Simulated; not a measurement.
Reaction (substitution at a C–Si bond): `N=C[SiH](N)F` + `[OH][AlH2]` → `N=C[O][AlH2]` + `N[SiH2]F`

Gas-phase electronic energies from the program, PBE0-D4/def2-TZVP geometries. CCSD(T)/CBS is the MP2 limit (def2-TZVPP, def2-QZVPP) plus CCSD(T) − MP2 in def2-TZVPP, frozen cores. This one scheme is used for every species. Functionals use def2-TZVPP. HSE06 is defined as in plane-wave codes. Each species was taken in one conformer, which may not be the lowest.

| level | ΔE (kJ/mol) |
| --- | --- |
| LDA (SPW92) | 1.1 |
| PBE0-D4 | 9.1 |
| r2SCANh-D4 | 7.5 |
| r2SCAN0-D4 | 7.6 |
| HSE06-D4 | 9.0 |
| HF/def2-SVP | -14.7 |
| HF/def2-QZVPP | -2.3 |
| MP2/def2-QZVPP | 17.0 |

(1) What does CCSD(T)/CBS give? (An estimate is asked.)

Largest T1 diagnostic among the species: 0.015.

## Answers

(1) The calculation gave: +18.6 kJ/mol. The listed levels differ from it by -17.5, -9.5, -11.1, -11.0, -9.6, -33.3, -20.9, -1.6 kJ/mol.

The D4 term adds +3.0 kJ/mol with B3LYP and +1.7 kJ/mol with PBE0; it sums over pairs of atoms, weighted by their polarisabilities, and B3LYP, whose exchange is more repulsive, gets the larger term. In def2-TZVPP, CCSD(T) changes the Hartree–Fock value by +16.8 kJ/mol (the triples alone add +0.6 kJ/mol) and MP2 changes it by +16.9 kJ/mol.

B3LYP here is the variant with VWN-RPA as its local correlation; programs differ in this.

CCSD(T)/CBS has its own doubt, a few kJ/mol and more with outer-core shells, so smaller differences from it don't rank the levels.

Wall times of runs on species here (5 to 10 atoms): CCSD(T)/def2-SVP single point (4 runs), 0.51 to 4.3 s each; r2SCANh-D4/def2-TZVPP single point (4 runs), 1.3 to 5.5 s each; PBE0-D4/def2-TZVP relaxation (4 runs), 2.9 s to 1.9 min each; PBE0-D4/def2-TZVP vibrational analysis (4 runs), 22 s to 2 min each. They ran on 2 to 4 threads of Arm Neoverse V1 or Arm Neoverse V2 (where recorded). Some hosts were shared, and the program was a development build.
